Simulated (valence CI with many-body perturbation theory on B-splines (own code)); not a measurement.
# Og⁷⁹⁺: what the settings do

Calculated by configuration interaction combined with many-body perturbation theory (CI+MBPT): three valence electrons over a frozen Dirac-Fock core [Kr], radial functions for each j: 6 s, 6 p, 5 d, 5 f, 1 g, with the one-electron correlation potential Σ1, the two-electron term Σ2, the three-electron term Σ3, Breit, model QED; selected CI, second order for the rest, scaled by the run's own slope (own B-spline code, finite nucleus).

The last digits are not significant, and no measured levels were compared; by estimate large intervals hold to a few tenths of a per cent, small ones and those within an open d or f shell to about a per cent. Only levels of the ground parity were solved; by the run's estimate the other parity begins above the list, which can be wrong where configurations are misplaced. The start configuration was taken from a lighter ion of the sequence.

The reference run has the lowest level (4d3/2^3) J=3/2 and an ionisation energy of 6603.71 eV. Its largest variational space holds 1907 state functions.

Levels are named by their leading jj configuration (3d3/2^4 stands for four electrons in 3d with j = 3/2), which in mixed levels can hold well under half, so a name can repeat and another be missing. Letters in brackets count levels of one name in rising energy.

Changed runs:
A. correlating orbitals by l 3 3 3 3 1 → 4 2 3 3 0
B. orbitals per symmetry with explicit Σ2 and valence Breit (the others get mean screening factors) 5 → 3
C. scale of Σ1 1 → 1.1
D. scale of Σ1 1 → 0 (bad on purpose)

Excitation energies of the reference run in cm⁻¹, and shifts in cm⁻¹:

```json
{"Level": "(4d3/2^2 4d5/2) J=5/2 [a]", "Reference": "1620860", "A": "-362", "B": "-13", "C": "+337", "D": "-3377"}
{"Level": "(4d3/2^2 4d5/2) J=3/2", "Reference": "1652510", "A": "-74", "B": "-10", "C": "+338", "D": "-3378"}
{"Level": "(4d3/2^2 4d5/2) J=9/2", "Reference": "1681030", "A": "+220", "B": "-20", "C": "+338", "D": "-3378"}
{"Level": "(4d3/2^2 4d5/2) J=7/2", "Reference": "1687290", "A": "+165", "B": "-16", "C": "+338", "D": "-3381"}
{"Level": "(4d3/2^2 4d5/2) J=1/2", "Reference": "1687360", "A": "+201", "B": "-12", "C": "+338", "D": "-3379"}
{"Level": "(4d3/2^2 4d5/2) J=5/2 [b]", "Reference": "1838790", "A": "+704", "B": "+68", "C": "+339", "D": "-3394"}
{"Level": "Ionisation energy (eV)", "Reference": "6603.71", "A": "-0.08", "B": "+0.011", "C": "+0.34", "D": "-3.44"}
```

Run times: 5 timed runs behind this took 26 to 32 s of wall time each (median 32 s), on one thread of Arm Neoverse V2. The hosts were shared with other jobs.
